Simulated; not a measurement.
The structure below was handed to an optimiser as a first guess. Al(Me)(OSiH3)2 (intended: SMILES [CH3][Al]([O][SiH3])[O][SiH3]), torsions set: O6-Al1-C2-H3 = 60 deg.

```xyz
15

Al     0.2365     0.3528     0.3193
C      1.1195     1.7074     1.4690
H      0.3972     2.2538     2.0754
H      1.6751     2.4266     0.8658
H      1.8395     1.2413     2.1424
O     -0.9075     0.8249    -0.8180
Si    -2.0067     1.2239    -1.9467
H     -3.3245     0.9083    -1.3909
H     -1.7342     0.4524    -3.1597
H     -1.8438     2.6617    -2.1799
O      0.6013    -1.2833     0.4453
Si     0.9197    -2.8765     0.5250
H     -0.3330    -3.5553     0.8659
H      1.9300    -3.0515     1.5736
H      1.4305    -3.2869    -0.7861
```
Charge 0, spin multiplicity 1.

Question: Describe the outcome of relaxing it with PBE/def2-TZVP, restricted as run.

Answer: After 66 energy evaluations the energy has fallen by 3.67 kcal/mol and the intended bonds are there. The end point (C1): very flat minimum (lowest mode 16 cm⁻¹; its symmetry is not resolved). The set torsions now read 57°.

Final geometry:
```xyz
15

Al     0.3617     0.5406     0.4771
C      1.2181     1.8547     1.6253
H      0.4735     2.3751     2.2465
H      1.7234     2.6264     1.0248
H      1.9619     1.3950     2.2898
O     -0.8597     1.0215    -0.6042
Si    -2.0189     0.9260    -1.7621
H     -3.3398     1.3373    -1.1910
H     -2.1412    -0.4695    -2.2939
H     -1.6761     1.8403    -2.8963
O      0.8148    -1.0972     0.5313
Si     0.8565    -2.7062     0.2113
H     -0.4770    -3.1960    -0.2647
H      1.2256    -3.4559     1.4528
H      1.8767    -2.9925    -0.8464
```

Bonds are judged by distance (1.2 times the sum of covalent radii, 1.32 for bridging hydrogen, 1.5 where pieces are held stiffly; atoms across a flat four-ring of two O, N, S or halogen bridges, and doubly bridged s-block atoms, are not joined).
